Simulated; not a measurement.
Reaction (ligand exchange at a Ge–C bond): `[CH3][GeH2][C]#CF` + `O=CO` → `[CH3][GeH2][O]C=O` + `C#CF`

Program: an electronic-structure code. Geometries: PBE0-D4/def2-TZVP. ΔE: electronic, gas phase. CCSD(T)/CBS adds triple-zeta CCSD(T) − MP2 to the extrapolated MP2 energy (def2 sets, frozen cores). This one scheme is used for every species. Functionals use def2-TZVPP. HSE06 is defined as in plane-wave codes. For Ge outer-core shells are correlated without core-valence functions, which leaves a few kJ/mol of doubt a bond. Scalar relativity is left out up to krypton. One conformer a species, not always the lowest.

```tsv
level	ΔE (kJ/mol)
HSE06-D4	-11.9
B2PLYP	-17.3
PBE-QIDH	-12.0
revPBE	-7.5
r2SCAN	-16.5
r2SCANh	-15.8
r2SCAN0	-14.8
RPA@PBE/def2-TZVPP	-14.6
```

(1) What does CCSD(T)/CBS give? (Estimate.)

(2) What do rigid-rotor, harmonic-oscillator terms from PBE0-D4/def2-TZVP frequencies (298.15 K, 1 bar) make of the CCSD(T)/CBS value? (An estimate is asked.)

Largest T1 diagnostic among the species: 0.016.

Answers

(1) The calculation gave: -17.5 kJ/mol. The listed levels differ from it by 5.6, 0.2, 5.5, 10.0, 1.0, 1.7, 2.7, 2.9 kJ/mol.

(2) Computed: ΔZPE = -3.5 kJ/mol, ΔH = -20.9 kJ/mol, ΔS = -20 J/(mol·K), ΔG = -14.8 kJ/mol.

In def2-TZVPP, CCSD(T) changes the Hartree–Fock value by +4.2 kJ/mol (the triples alone add −0.1 kJ/mol) and MP2 changes it by +6.1 kJ/mol. Leaving LDA and LC-ωPBE aside and taking each functional with its dispersion term where it has one, the values, not all of them listed here, spread over 10.9 kJ/mol, from BLYP-D4 to HSE06-D4. LDA lies −4.0 kJ/mol from PBE without D4. The D4 term adds −4.2 kJ/mol with B3LYP and −2.2 kJ/mol with PBE0; it sums over pairs of atoms, weighted by their polarisabilities, and B3LYP, whose exchange is more repulsive, gets the larger term.

B3LYP here is the variant with VWN-RPA as its local correlation; programs differ in this.

CCSD(T)/CBS has its own doubt, a few kJ/mol and more with outer-core shells, so smaller differences from it don't rank the levels.

Wall times of runs on species here (4 to 11 atoms): BLYP-D4/def2-TZVPP single point (4 runs), 1 to 2.5 s each; LC-wPBE/def2-TZVPP single point (4 runs), 1.4 to 4.1 s each; PBE0-D4/def2-TZVPP single point (4 runs), 1.6 to 6.5 s each; PBE0-D4/def2-TZVP relaxation (4 runs), 7 to 60 s each; CCSD(T)/def2-TZVPP single point (4 runs), 9.1 s to 5.6 min each; PBE0-D4/def2-TZVP vibrational analysis (4 runs), 20 s to 3.5 min each. They ran on 2 to 4 threads of various AMD EPYC, Arm Neoverse and Intel Xeon processors. The hosts were shared, and the program was a development build.
